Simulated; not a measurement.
The numbers below are computed, except where a source is named.
All-electron atom: Tb IV in [Xe] 4f8.

Code: a radial shooting solver on a logarithmic mesh with Libxc functionals. Model: scalar-relativistic Kohn-Sham, r2SCAN, spin-polarised, spherical densities, finite nucleus; open shells are filled with parallel spins first (spin-orbit coupling, left out, can overturn this in heavy ions); meta-GGA in the generalised Kohn-Sham scheme; Fermi nuclear charge, rms radius 5.06 fm.

Energy parts (eV):
total: -318591.13
kinetic: 342873.40
electron-nucleus: -776618.69
Hartree: 122113.26
exchange-correlation: -6959.10

Orbitals (lengths in bohr, moments of r in powers of bohr; <r^-3> diverges for s and p1/2):
orbital,occ.,eigenvalue (eV),<r^-3>
1s up,1,-51960.38,-
1s down,1,-51960.38,-
2s down,1,-8661.803,-
2s up,1,-8661.796,-
2p up,3,-7696.974,12100
2p down,3,-7696.966,12100
3s up,1,-1955.916,-
3s down,1,-1952.874,-
3p up,3,-1656.827,2563
3p down,3,-1653.783,2570
3d up,5,-1266.692,342.9
3d down,5,-1264.335,343.9
4s up,1,-420.1020,-
4s down,1,-413.0978,-
4p up,3,-321.0351,569.7
4p down,3,-314.0254,568.5
4d up,5,-184.4749,64.22
4d down,5,-177.4431,63.94
5s up,1,-79.1538,-
5s down,1,-75.9301,-
5p up,3,-54.4745,82.30
5p down,3,-52.2233,75.55
4f up,7,-36.3591,9.016
4f down,1,-30.0008,8.584
5d up,0,-24.6055,5.359
5d down,0,-23.3886,4.924
6s up,0,-21.6650,-
6s down,0,-20.6753,-

The highest occupied level is 4f down at -30.001 eV. The spin density at the nucleus is 7.84 e/bohr^3 (1s 0.01, 2s -0.56, 3s -19.25, 4s 3.56, 5s 24.08). Spin moment in Bohr magnetons: 6. The density falls to 0.001 e/bohr^3 at r = 3.20 bohr. The electron density at the nucleus is 7.2e+05 e/bohr^3 (large components only). Summed over all electrons, <r^2> = 34.54 bohr^2, which gives a Langevin (diamagnetic) susceptibility term of -27.4 x 10^-6 cm^3/mol. For comparison, the ionisation energy in NIST's Atomic Spectra Database is 39.33 eV (semi-empirical). In exact Kohn-Sham theory the highest level is minus the ionisation energy, but local and semilocal functionals leave it too shallow, through self-interaction and a potential that decays too fast; potentials with the right tail come closer.

Run time: the run behind this took 0.31 s on one thread (processor not recorded).
